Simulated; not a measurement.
Reactions of C3H6BF (`BC(C)=CF`).

Calculated with an electronic-structure code (gas phase, PBE0-D4/def2-TZVP geometries, no zero-point term in ΔE). CCSD(T)/CBS is the MP2 limit (def2-TZVPP, def2-QZVPP) plus CCSD(T) − MP2 in def2-TZVPP, frozen cores. This one scheme is used for every species, atoms too. Double bonds are as drawn, so ΔE can hold a change between cis and trans. Functionals use def2-TZVPP. Open shells (•) are unrestricted, without spin–orbit coupling. Spin–orbit coupling would lower the free atoms: a little for B, C, F. Bonds to Br, Ge are less sure, by a few kJ/mol each and by 10 to 20 or more in all where they break to atoms, as the def2 sets lack core-valence functions. Scalar relativity is left out up to krypton. Each species was taken in one conformer, which may not be the lowest.

```tsv
reaction	PBE0-D4 (kJ/mol)	MP2/CBS(def2) (kJ/mol)	CCSD/CBS(def2) (kJ/mol)
`B/C(C)=C/F` + `N[SiH3]` → `BN[SiH3]` + `C/C=C\F`	-99	-99	-103
`B/C(C)=C/F` + HCl → `B/C(C)=C/Cl` + H–F	-10	-30	-14
`B/C(C)=C/F` + `C#C[SiH2]O` → `BO[SiH2]C#C` + `C/C=C\F`	-91	-94	-100
`B/C(C)=C/F` → `FC1BCC1`	20	24	30
`B/C(C)=C/F` + `N=C(O)Cl` → `BOC(=N)Cl` + `C/C=C\F`	-52	-57	-65
`B/C(C)=C/F` + GeH₄ → `C/[C]([GeH3])=C\F` + BH₃	64	49	51
`B/C(C)=C/F` + `C#N` → `BC#N` + `C/C=C\F`	-9	-6	-12
`B/C(C)=C/F` + `C=NC` → `BCN=C` + `C/C=C\F`	40	41	35
`B/C(C)=C/F` → B• + 3 C• + F• + 6 H•	4432	4459	4313
`B/C(C)=C/F` + `OC[SiH2]Br` → `BOC[SiH2]Br` + `C/C=C\F`	-102	-106	-111
```

(1) Give the CCSD(T)/CBS values in the same order. (Estimate.)

Largest T1 diagnostic: 0.014, for `BC#N`.

Answers

(1) Computed: -102, -18, -97, 31, -63, 52, -9, 38, 4376, -109 kJ/mol.

Wall-clock times of runs on species here (2 to 12 atoms): PBE0-D4/def2-TZVPP single point (21 runs), 0.15 to 6 s each; PBE0-D4/def2-TZVP relaxation (21 runs), 0.65 to 83 s each; MP2/def2-QZVPP single point (14 runs), 6 to 36 s each; PBE0-D4/def2-TZVP vibrational analysis (16 runs), 1.2 s to 3.9 min each. They ran on 2 to 4 threads of various AMD EPYC, Arm Neoverse and Intel Xeon processors (where recorded). Some hosts were shared with other jobs. The program was a development build.
